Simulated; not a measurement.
Values are calculated unless marked as measured or tabulated.
Q: Species: Db II. Configuration: [Rn] 5f14 6d2 7s2 (the NIST ground configuration). Level of theory: Dirac Kohn-Sham, PBE, spin-unpolarised, spherical densities, finite nucleus; open shells fill j = l - 1/2 first; Fermi nuclear charge, rms radius 5.96 fm (estimated from 0.836 A^(1/3) + 0.57 fm) (a radial shooting solver on a logarithmic mesh with Libxc functionals). Some entries of the table are withheld. Estimate them.

orbital  occ.  eigenvalue (hartree)  r(max) (bohr)  <1/r> (bohr^-1)
1s1/2       2             -5919.700       0.006218            159.1
2s1/2       2             -1166.562        0.03911            41.68
2p1/2       2             -1132.734        0.02654            41.91
2p3/2       4             -854.4882        0.03734            26.61
3s1/2       2             -306.6933         0.1116            14.85
3p1/2       2             -290.5767         0.1021            14.82
3p3/2       4             -224.3045         0.1232            10.75
3d3/2       4             -199.0365        0.09369            10.65
3d5/2       6             -186.8388        0.09903            9.961
4s1/2       2             -84.28118         0.2470            6.357
4p1/2       2             -76.60051         0.2417            6.262
4p3/2       4             -58.22177         0.2809            4.873
4d3/2       4                   (1)         0.2671            4.703
4d5/2       6                   (2)         0.2777            4.459
4f5/2       6             -27.16837         0.2295              (3)
4f7/2       8             -26.26684         0.2340              (4)
5s1/2       2             -20.40615         0.4977              (5)
5p1/2       2             -17.11929            (6)            2.802
5p3/2       4             -12.15387            (7)            2.263
5d3/2       4              -7.35587         0.6089            2.048
5d5/2       6              -6.63241         0.6319            1.947
6s1/2       2              -3.35825          1.025            1.228
6p1/2       2              -2.31351          1.096            1.107
6p3/2       4              -1.47908          1.309           0.8729
5f5/2       6              -1.21903         0.7159            1.485
5f7/2       8              -1.09655         0.7310            1.442
7s1/2       2              -0.48448          2.557           0.4322
6d3/2       2              -0.41107          1.730           0.5796
6d5/2       0              -0.36257          1.848           0.5367

A: 
(1) 4d3/2 eigenvalue (hartree): -46.18157
(2) 4d5/2 eigenvalue (hartree): -43.02458
(3) 4f5/2 <1/r> (bohr^-1): 4.233
(4) 4f7/2 <1/r> (bohr^-1): 4.142
(5) 5s1/2 <1/r> (bohr^-1): 2.910
(6) 5p1/2 r(max) (bohr): 0.5051
(7) 5p3/2 r(max) (bohr): 0.5815

The calculation behind this needed 0.2 s of wall time on one thread of Arm Neoverse V2. The host was shared with other jobs.
